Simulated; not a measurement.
Reactions of Cl2FHOZr (`[OH][Zr]([F])([Cl])[Cl]`).

Calculated with an electronic-structure code (gas phase, PBE0-D4/def2-TZVP geometries, no zero-point term in ΔE). CCSD(T)/CBS is the MP2 limit (def2-TZVPP, def2-QZVPP) plus CCSD(T) − MP2 in def2-TZVPP, frozen cores. This one scheme is used for every species. DFT in def2-TZVPP. B3LYP here is the variant with VWN-RPA as its local correlation; programs differ in this. Elements past krypton have def2 core potentials. For Br, I, In, Se, Sn, Zr outer-core shells are correlated without core-valence functions, which leaves a few kJ/mol of doubt a bond. Scalar relativity is left out up to krypton. Each species was taken in one conformer, which may not be the lowest.

```csv
reaction,PBE0-D4 (eV),B3LYP-D4 (eV),MP2/CBS(def2) (eV),CCSD/CBS(def2) (eV)
`[OH][Zr]([F])([Cl])[Cl]` + `C#CCC` → `C#[C][Zr]([F])([Cl])[Cl]` + ethanol,1.86,1.84,1.94,1.88
`[OH][Zr]([F])([Cl])[Cl]` + HI → `[OH][Zr]([Cl])([Cl])[I]` + H–F,0.22,0.33,0.00,0.21
`[OH][Zr]([F])([Cl])[Cl]` + H₂O → `[OH][Zr]([OH])([Cl])[Cl]` + H–F,0.45,0.46,0.37,0.41
`[OH][Zr]([F])([Cl])[Cl]` + NH₃ → `[NH2][Zr]([F])([Cl])[Cl]` + H₂O,0.67,0.70,0.67,0.68
`[OH][Zr]([F])([Cl])[Cl]` + `C=CCBr` → `[F][Zr]([Cl])([Cl])[Br]` + `C=CCO`,0.10,0.17,0.19,0.16
`[OH][Zr]([F])([Cl])[Cl]` + `[I][SnH2][I]` → `[OH][Zr]([Cl])([Cl])[I]` + `[F][SnH2][I]`,0.89,0.88,0.82,0.89
`[OH][Zr]([F])([Cl])[Cl]` + `[NH2][In]([Cl])[Cl]` → `[NH2][Zr]([OH])([Cl])[Cl]` + `[F][In]([Cl])[Cl]`,0.77,0.75,0.79,0.76
`[OH][Zr]([F])([Cl])[Cl]` + H₂Se → `[OH][Zr]([F])([Cl])[SeH]` + HCl,0.61,0.64,0.57,0.62
`[OH][Zr]([F])([Cl])[Cl]` + `N=C=O` → `O=C=[N][Zr]([OH])([F])[Cl]` + HCl,0.32,0.29,0.29,0.27
`[OH][Zr]([F])([Cl])[Cl]` + H–F → `[F][Zr]([F])([Cl])[Cl]` + H₂O,-0.40,-0.41,-0.32,-0.35
```

Question: Give the CCSD(T)/CBS values in the same order. (Best estimate.)

Answer: the program gave: 1.85, 0.16, 0.41, 0.67, 0.15, 0.85, 0.77, 0.59, 0.28, -0.36 eV.

Largest T1 diagnostic: 0.018, for `N=C=O`.

Wall-clock times of runs on species here (2 to 10 atoms): PBE0-D4/def2-TZVPP single point (25 runs), 0.15 to 8 s each on 2 to 4 threads; CCSD(T)/def2-QZVPP single point (7 runs), 0.75 to 28 s each on 2 threads; PBE0-D4/def2-TZVP relaxation (25 runs), 0.65 to 61 s each on 2 to 4 threads, plus one NVIDIA H100 GPU for 3 of the runs; PBE0-D4/def2-TZVP vibrational analysis (24 runs), 0.8 s to 3.5 min each on 2 to 4 threads, plus one NVIDIA H100 GPU for 2 of the runs. They ran on various AMD EPYC, Arm Neoverse and Intel Xeon processors (where recorded). Some hosts and some GPUs were shared, and the program was a development build.
